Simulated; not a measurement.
Minus the highest occupied eigenvalue as an estimate of the ionisation energy, Ac to Ac19+. The LB94 potential has the -1/r tail that LDA and GGA lack but no energy functional. Method: scalar-relativistic Kohn-Sham, LB94 model potential, spin-polarised, spherical densities, finite nucleus; open shells are filled with parallel spins first (spin-orbit coupling, left out, can overturn this in heavy ions); Fermi nuclear charge, rms radius 5.6697 fm; computed with a radial shooting solver on a logarithmic mesh with Libxc functionals.

species       configuration     HOMO  -e(HOMO) (eV)  <r> (bohr)  IE, NIST (eV)       kind
Ac             [Rn] 6d1 7s2    6d up          5.541        3.28          5.380       exp.
Ac+                [Rn] 7s2       7s         12.850        3.76          11.75  semi-emp.
Ac2+               [Rn] 7s1    7s up         19.066        3.56          17.44  semi-emp.
Ac3+                   [Rn]       6p         47.678        1.92             45  semi-emp.
Ac4+               [Hg] 6p5  6p down         59.356        1.86             55     theory
Ac5+               [Hg] 6p4  6p down         71.664        1.80             67     theory
Ac6+               [Hg] 6p3    6p up         84.683        1.78             79     theory
Ac7+               [Hg] 6p2    6p up         97.715        1.73             99     theory
Ac8+               [Hg] 6p1    6p up         111.27        1.69            114     theory
Ac9+                   [Hg]       6s         152.29        1.45            144     theory
Ac10+    [Xe] 4f14 5d10 6s1    6s up         168.59        1.43            161     theory
Ac11+        [Xe] 4f14 5d10       5d         237.43       0.931            233     theory
Ac12+         [Xe] 4f14 5d9  5d down         261.10       0.917            255     theory
Ac13+         [Xe] 4f14 5d8  5d down         285.33       0.904            279     theory
Ac14+         [Xe] 4f14 5d7  5d down         310.11       0.891            305     theory
Ac15+         [Xe] 4f14 5d6  5d down         335.49       0.879            330     theory
Ac16+         [Xe] 4f14 5d5    5d up         363.34       0.871            355     theory
Ac17+         [Xe] 4f14 5d4    5d up         389.52       0.860            390     theory
Ac18+         [Xe] 4f14 5d3    5d up         416.18       0.849            416     theory
Ac19+         [Xe] 4f14 5d2    5d up         443.34       0.839            444     theory

Reference values: NIST Atomic Spectra Database (exp. = measured, semi-emp. = semi-empirical, theory = theoretical value adopted there). Open shells are spherical and high-spin; term and fine-structure splittings are not resolved. Spin-orbit splitting is averaged out at the scalar-relativistic level.

Run times: 20 timed runs behind this took 0.27 to 4 s of wall time each (median 0.31 s), on one thread (processor not recorded).
